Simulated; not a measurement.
Input (SVWN5/def2-TZVP):

Input:
```yaml
crystal:
  periodic: [false, false, false]
  atoms:
    - {symbol: B, position_ang: [-0.00000000, -0.00000000, -0.78099334]}
    - {symbol: F, position_ang: [0.00000000, 0.00000000, 0.43388519]}
basis:
  gaussian:
    orbitals: def2-TZVP
hamiltonian:
  xc: {name: SVWN5}
total_charge: 1
magnetization: {spin_polarized: true, initial_magnetization: 1}
relax: {f_tol: 0.003, max_steps: 100}
```

End of the output:

```
integrals: 0.01 GiB planned
325 factors; their error is unknown
mean field: 0.11 GiB planned
mean field evaluation 1: about -3342.0550 eV, gradient 7.7e1 eV
mean field evaluation 2: about -3160.7889 eV, gradient 1.9e2 eV
mean field evaluation 4: about -3357.6368 eV, gradient 4.9e0 eV
mean field evaluation 8: about -3357.7164 eV, gradient 2.0e-2 eV
mean field -3357.71639619 eV, -123.3938016181 hartree, gradient 1.1e-5 eV, S^2 0.753889; 0 other end points of the search recorded, 0 dependent functions left out
the calculation of the forces begins
reference -3357.71641722 eV, -123.3938023909 hartree; 7, 6 occupied and 55, 56 virtual orbitals, 325 factors
relax step   1: F+E_penalty+E_count = -3357.71639619 eV  Δ(F+E_penalty+E_count) = +0.000e0 eV  max|allowed force component| = 6.570e-2 eV/Å  Δτ_max = 0.0000 Å  (23 SCF iters, accepted)
these checks for a lower state are left out or cut short: starts, cluster_reference, orbital_swaps, neighbouring_geometries, increment
integrals: 0.01 GiB planned
325 factors; their error is unknown
mean field: 0.11 GiB planned
mean field evaluation 16: about -3357.7164 eV, gradient 4.8e-2 eV
mean field -3357.71642371 eV, -123.3938026295 hartree, gradient 3.5e-5 eV, S^2 0.753884; 0 other end points of the search recorded, 0 dependent functions left out
the calculation of the forces begins
reference -3357.71644475 eV, -123.3938034024 hartree; 7, 6 occupied and 55, 56 virtual orbitals, 325 factors
relax step   2: F+E_penalty+E_count = -3357.71642371 eV  Δ(F+E_penalty+E_count) = -2.752e-5 eV  max|allowed force component| = 1.835e-2 eV/Å  Δτ_max = 0.0003 Å  (18 SCF iters, accepted)
these checks for a lower state are left out or cut short: starts, cluster_reference, orbital_swaps, neighbouring_geometries, increment
integrals: 0.01 GiB planned
325 factors; their error is unknown
mean field: 0.11 GiB planned
mean field -3357.71642603 eV, -123.3938027148 hartree, gradient 2.5e-5 eV, S^2 0.753882; 0 other end points of the search recorded, 0 dependent functions left out
the calculation of the forces begins
reference -3357.71644707 eV, -123.3938034879 hartree; 7, 6 occupied and 55, 56 virtual orbitals, 325 factors
relax step   3: F+E_penalty+E_count = -3357.71642603 eV  Δ(F+E_penalty+E_count) = -2.323e-6 eV  max|allowed force component| = 3.593e-5 eV/Å  Δτ_max = 0.0001 Å  (17 SCF iters, accepted)
integrals: 0.01 GiB planned
325 factors; their error is unknown
mean field: 0.11 GiB planned
mean field evaluation 32: about -3357.7179 eV, gradient 9.8e-2 eV
mean field -3357.71642603 eV, -123.3938027148 hartree, gradient 2.5e-5 eV, S^2 0.753882; 1 other end points of the search recorded, 0 dependent functions left out
the calculation of the forces begins
reference -3357.71644707 eV, -123.3938034879 hartree; 7, 6 occupied and 55, 56 virtual orbitals, 325 factors
Total energy: -3357.71644707 eV, -123.3938034879 hartree
Atom 0 at     0.000000    -0.000000    -0.780539 Å, force    -0.000000    -0.000000    -0.000036 eV/Å
Atom 1 at    -0.000000     0.000000     0.433431 Å, force     0.000000     0.000000     0.000036 eV/Å
Dipole moment:    -0.000000     0.000000    -0.688744 e Å
```
